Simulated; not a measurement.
The mean radii <r> (bohr) of the occupied orbitals of an atom or ion are listed with their occupations. Method: Dirac Kohn-Sham, BLYP, spin-unpolarised, spherical densities, finite nucleus; Fermi nuclear charge, rms radius of each element as measured or else 0.836 A^(1/3) + 0.57 fm; computed with a radial shooting solver on a logarithmic mesh with Libxc functionals.

| orbital | occ. | <r> |
|---|---|---|
| 1s1/2 | 2 | 0.01220 |
| 2s1/2 | 2 | 0.05032 |
| 2p1/2 | 2 | 0.04024 |
| 2p3/2 | 4 | 0.05148 |
| 3s1/2 | 2 | 0.1315 |
| 3p1/2 | 2 | 0.1229 |
| 3p3/2 | 4 | 0.1430 |
| 3d3/2 | 4 | 0.1227 |
| 3d5/2 | 6 | 0.1285 |
| 4s1/2 | 2 | 0.2839 |
| 4p1/2 | 2 | 0.2808 |
| 4p3/2 | 4 | 0.3193 |
| 4d3/2 | 4 | 0.3133 |
| 4d5/2 | 6 | 0.3243 |
| 4f5/2 | 6 | 0.3076 |
| 4f7/2 | 8 | 0.3129 |
| 5s1/2 | 2 | 0.5785 |
| 5p1/2 | 2 | 0.5962 |
| 5p3/2 | 4 | 0.6774 |
| 5d3/2 | 4 | 0.7426 |
| 5d5/2 | 6 | 0.7706 |
| 6s1/2 | 2 | 1.281 |
| 6p1/2 | 2 | 1.431 |
| 6p3/2 | 4 | 1.717 |
| 5f5/2 | 4.71429 | 1.138 |
| 5f7/2 | 6.28571 | 1.188 |
| 7s1/2 | 1 | 3.736 |
| 7p1/2 | 0.333333 | 5.090 |
| 7p3/2 | 0.666667 | 6.267 |

Name the element and its charge. Open shells, if any, are shared by 2j + 1.

Answer. Z = 99, einsteinium, charge 0: Es in [Rn] 5f11 7s1 7p1. The 1s radius gives Z: for a bare nucleus <r> = (2 gamma + 1)/(2Z) with gamma = sqrt(1 - (Z/c)^2), 0.01203 bohr for Z = 99, and screening makes it slightly larger (0.01220 here). The occupations add up to 99, and the charge is Z minus that.

Time and hardware: the run behind this took 0.2 s of wall time on one thread (processor not recorded).
